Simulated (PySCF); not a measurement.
NMR problem set

[PySCF 2.14: geometry: GFN2-xTB; NMR shieldings at PBE0/pcSseg-1/GIAO; one averaged value for each set of equivalent atoms; no relativistic terms; no solvent; one conformer]

Shifts are taken against calculated references (same method and geometry level): ¹H, ¹³C vs TMS. Splittings of carbon signals by F and P are missing where no couplings were computed. Where no couplings were computed, multiplicities follow the n + 1 count of equivalent neighbours, and m marks all less simple cases (inequivalent or close neighbours, rings, F or P nearby). Shifts are as computed. Against solution values, carbons near 30 ppm lie about +3 ppm off and those near 130 ppm about +5 ppm; carbons on Cl a further +6 ppm. Of 1211 compounds with measured shifts, 218 miss one by over three times the rms of a fit or turn the order of signals round; such compounds aren't used in these exercises. Carbons bonded to Cl come out too deshielded.

Problem. C₈H₉NO. ¹H NMR (600 MHz, computed): δ 2.35 (m, 1H), 2.19 (m, 1H), 2.03 (m, 1H), 2.01 (m, 1H), 1.87 (m, 1H), 1.86 (m, 1H), 1.74 (m, 1H), 1.49 (m, 1H), 1.41 (m, 1H). ¹³C{¹H} NMR (computed): δ 213.1 (C), 126.2 (C), 45.0 (CH), 39.6 (CH), 33.7 (CH2), 26.4 (CH), 25.8 (CH2), 25.6 (CH2). Identify the compound.

Solution. SMILES N#C[C@@H]1C[C@H]2CC[C@@H]1C2=O. Rings plus π bonds: 5 (2 rings in the answer). 8 carbon signals for 8 carbons: no two carbons are equivalent. Carbon types of the structure: 2 × C, 3 × CH, 3 × CH2, which accounts for all hydrogens. δC 213.1: ketone carbonyl carbon; the double bond to the heteroatom, with no lone-pair donor beside it, deshields it most. δC 126.2: nitrile carbon; typical of a nitrile. δC 45.0, 39.6: sp3 CH α to a carbonyl; α to the electron-withdrawing carbonyl group. δC 26.4: sp3 CH α to a nitrile; aliphatic region, no heteroatom directly attached.

The data come from this structure; uniqueness wasn't tested.

Problem. C₆H₇ClNP. ¹H NMR (300 MHz, computed): δ 10.25 (m, 1H), 2.97 (s, 3H), 2.89 (m, 3H). ¹³C{¹H} NMR (computed): δ 188.5 (CH), 185.8 (C), 161.6 (C), 144.1 (C), 30.2 (CH3), 28.7 (CH3). What is it?

Solution. `p1cnc(C)c(Cl)c1C`. 6 carbon signals for 6 carbons: no two carbons are equivalent. Carbon types of the structure: 3 × C, 1 × CH, 2 × CH3, which accounts for all hydrogens. δC 188.5: aromatic CH next to a ring nitrogen; the adjacent pyridine-type nitrogen withdraws density from it. δC 185.8: substituted aromatic carbon. δC 144.1: aromatic carbon bearing chlorine. δH 10.25: hydrogen on an aromatic CH next to a ring nitrogen; ring current plus the neighbouring ring nitrogen.

This is the structure that produced the data.

Problem. C₆H₇ClNP. ¹H NMR (300 MHz, computed): δ 7.74 (m, 1H), 7.28 (m, 1H), 6.22 (m, 1H), 5.64 (m, 1H), 5.46 (m, 1H), 4.54 (d, 2H). ¹³C{¹H} NMR (computed): δ 156.8 (CH), 153.9 (C), 145.2 (CH), 133.6 (CH), 124.5 (CH2), 61.1 (CH2). Identify the compound.

Solution. `C=CCn1cpc(Cl)c1`. 6 carbon signals for 6 carbons: no two carbons are equivalent. Carbon types of the structure: 1 × C, 3 × CH, 2 × CH2, which accounts for all hydrogens. δC 156.8, 133.6: aromatic CH next to a ring nitrogen. δC 145.2: alkene CH; the olefinic region. δC 124.5: terminal =CH2 carbon; as expected for a trigonal carbon in a double bond. δC 61.1: allylic sp3 CH2 bonded to N; the inductive effect lowers its shielding.

The shifts were computed for this structure.

Timing: 3 timed runs behind this (PBE0/pcSseg-1 NMR shielding; inputs of 16 to 19 atoms) took 36 s to 1.9 min of wall time each, on one thread (processor not recorded).
